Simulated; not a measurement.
A set of 12 reactions (carbene extrusion), with CCSD(T)/CBS values in kJ/mol:

```
                                                             reaction     ΔE
                     `CB(S)O[SiH3]` → `[CH2]` (triplet) + `[SiH3]OBS`  485.2
                          `F[CH2][SnH2][Cl]` → `[CH]F` + `[Cl][SnH3]`  367.8
                 `C[CH2][Ge][F]` → `[CH3][Ge][F]` + `[CH2]` (triplet)  424.8
                 `CCC(C)(C)C(C)C` → `CCC(C)(C)CC` + `[CH2]` (triplet)  433.1
                           `C=C(S)CF` → `[CH2]` (triplet) + `C=C(F)S`  443.5
                    `C[Se][GaH2]` → `[CH2]` (triplet) + `[GaH2][SeH]`  427.2
                  `C[S][Ge][OH]` → `[CH2]` (triplet) + `[OH][Ge][SH]`  423.3
                           `CCB(O)Br` → `[CH2]` (triplet) + `CB(O)Br`  417.7
                       `CC(O)(F)BCl` → `[CH2]` (triplet) + `OC(F)BCl`  458.3
                  `C[Si](O)(S)Cl` → `[CH2]` (triplet) + `O[SiH](S)Cl`  494.1
               `C/N=C(\C)[SiH3]` → `C/N=C\[SiH3]` + `[CH2]` (triplet)  452.4
`[CH3][Al]([F])[NH][SiH3]` → `[CH2]` (triplet) + `[F][AlH][NH][SiH3]`  483.6
```

Program: an electronic-structure code. Geometries: PBE0-D4/def2-TZVP. ΔE: electronic, gas phase. CCSD(T)/CBS is the MP2 limit (def2-TZVPP, def2-QZVPP) plus CCSD(T) − MP2 in def2-TZVPP, frozen cores. This one scheme is used for every species. Double bonds are as drawn, so ΔE can hold a change between cis and trans. DFT in def2-TZVPP. B3LYP here is the variant with VWN-RPA as its local correlation; programs differ in this. Triplets are unrestricted, without spin–orbit coupling. Elements past krypton have def2 core potentials. For Br, Ga, Ge, Se, Sn outer-core shells are correlated without core-valence functions, which leaves a few kJ/mol of doubt a bond. Scalar relativity is left out up to krypton. One conformer a species, not always the lowest.

**Question.** Give the mean, mean absolute and largest difference (level minus CCSD(T)/CBS, kJ/mol) for: PBE0-D4, ωB97M-V, B2PLYP, PBE, PBE0, B3LYP, HF/def2-TZVPP, SCS-MP2/def2-TZVPP, CCSD/def2-TZVPP, CCSD(T)/def2-TZVPP, HF/def2-QZVPP, MP2/def2-QZVPP, HF/CBS(def2), CCSD/CBS(def2). (Best estimate.)

**Answer.** Computed: 
```
             level    mean  mean absolute  largest
           PBE0-D4    -1.7            4.8     18.8
           ωB97M-V     0.8            2.6     -7.4
            B2PLYP   -11.2           11.2    -16.6
               PBE    -1.8            3.9     -9.7
              PBE0    -8.0           10.3    -15.6
             B3LYP   -20.0           20.0    -29.3
     HF/def2-TZVPP  -144.3          144.3   -161.8
SCS-MP2/def2-TZVPP     0.9            1.3      2.8
   CCSD/def2-TZVPP   -23.1           23.1    -26.8
CCSD(T)/def2-TZVPP   -11.9           11.9    -13.9
     HF/def2-QZVPP  -144.5          144.5   -161.8
    MP2/def2-QZVPP    10.4           10.4     25.1
      HF/CBS(def2)  -144.5          144.5   -161.8
    CCSD/CBS(def2)   -11.2           11.2    -13.3
```

The largest T1 diagnostic in the set is 0.018, for `[CH]F` (customary mark 0.02).

CCSD(T)/CBS is a level of theory with its own doubt, and the functionals carry their triple-zeta basis error, so these figures describe this set and don't rank the functionals.

Wall times of runs on species here (3 to 26 atoms): PBE0-D4/def2-TZVPP single point (26 runs), 0.5 to 7.5 s each on 2 to 6 threads, plus one NVIDIA H100 GPU for 2 of the runs; B97M-V/def2-TZVPP single point (19 runs), 1.1 to 15 s each on 2 to 6 threads, plus one NVIDIA H100 GPU for 2 of the runs; wB97M-V/def2-TZVPP single point (26 runs), 1.6 to 20 s each on 2 to 6 threads, plus one NVIDIA H100 GPU for 2 of the runs; MP2/def2-QZVPP single point (23 runs), 4.4 to 43 s each on 2 to 6 threads, plus one NVIDIA H100 GPU for 2 of the runs; CCSD(T)/def2-TZVPP single point (26 runs), 1 s to 8.3 min each on 2 to 6 threads, plus one NVIDIA H100 GPU for 3 of the runs; PBE0-D4/def2-TZVP vibrational analysis (17 runs), 1.9 s to 3.1 min each on 2 to 4 threads. They ran on various AMD EPYC and Arm Neoverse processors (where recorded). Some hosts and some GPUs were shared, and the program was a development build.
